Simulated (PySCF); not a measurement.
# Finite-field polarisability of Po²⁺ (polonium, charge +2)

[Xe] 4f14 5d10 6s2 6p2, high-spin 3P determinant. All numbers are calculated (PySCF 2.14, scalar relativity through the core potential, in aug-cc-pVQZ-PP with ECP60MDF). Frozen: 5s2 5p6 5d10. Energy changes in a uniform field (μhartree):

```tsv
axis	F (au)	HF	MP2	CCSD	CCSD(T)
x	0.0036	-102.074	-102.023	-102.100	-102.164
x	0.0072	-408.347	-408.145	-408.455	-408.709
y	0.0034	-99.714	-99.775	-100.003	-100.072
y	0.0068	-398.968	-399.210	-400.124	-400.401
```

By symmetry the remaining axis equals y.

Question: Derive α along x at CCSD(T) from the two fields.

Answer: With ΔE = −αF²/2 − γF⁴/24, α = −(16 ΔE(F) − ΔE(2F))/(6F²) = 15.77 bohr³.

Question: And the mean polarisability at each level?

Answer: The components xx, yy, zz at CCSD(T) are 15.77, 17.31, 17.31, the third axis being equal by symmetry to one of the two computed. Means: HF 16.75, MP2 16.75, CCSD 16.79, CCSD(T) 16.80 bohr³.

Spin-orbit coupling is strong in this species (close to jj coupling), so the high-spin LS determinant is a model state, not a physical level.
